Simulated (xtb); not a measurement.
A geometry relaxed with GFN2-xTB (xtb), charge 0, multiplicity 1:

```xyz
14

Si    -1.9742     0.2838    -0.5810
C     -0.6734    -1.0861    -0.4024
Si     0.6748    -0.7842     0.9115
Si     1.9607     1.0692     0.4267
H     -2.6275     0.5187     0.7085
H     -2.9887    -0.1169    -1.5614
H     -1.3265     1.5170    -1.0362
H     -0.1925    -1.2403    -1.3698
H     -1.1832    -2.0222    -0.1711
H     -0.0001    -0.6857     2.2158
H      1.4819    -2.0162     0.9906
H      2.5455     1.0244    -0.9183
H      1.2130     2.3279     0.5029
H      3.0904     1.2106     1.3504
```

Write the SMILES and the bond lengths and angles.

`[SiH3]C[SiH2][SiH3]`
Bonded distances (Å): Si1–C2 1.898, Si1–H5 1.465, Si1–H6 1.467, Si1–H7 1.465, C2–Si3 1.907, C2–H8 1.091, C2–H9 1.091, Si3–Si4 2.307, Si3–H10 1.472, Si3–H11 1.475, Si4–H12 1.467, Si4–H13 1.466, Si4–H14 1.466. Bond angles (°): C2–Si1–H5 109.8, C2–Si1–H6 109.9, C2–Si1–H7 109.5, H5–Si1–H6 108.9, H5–Si1–H7 109.6, H6–Si1–H7 109.1, Si1–C2–Si3 115.8, Si1–C2–H8 108.7, Si1–C2–H9 108.6, Si3–C2–H8 108.8, Si3–C2–H9 108.7, H8–C2–H9 105.8, C2–Si3–Si4 112.1, C2–Si3–H10 107.3, C2–Si3–H11 107.0, Si4–Si3–H10 112.8, Si4–Si3–H11 112.2, H10–Si3–H11 105.0, Si3–Si4–H12 113.0, Si3–Si4–H13 113.2, Si3–Si4–H14 112.0, H12–Si4–H13 106.1, H12–Si4–H14 105.9, H13–Si4–H14 106.1.
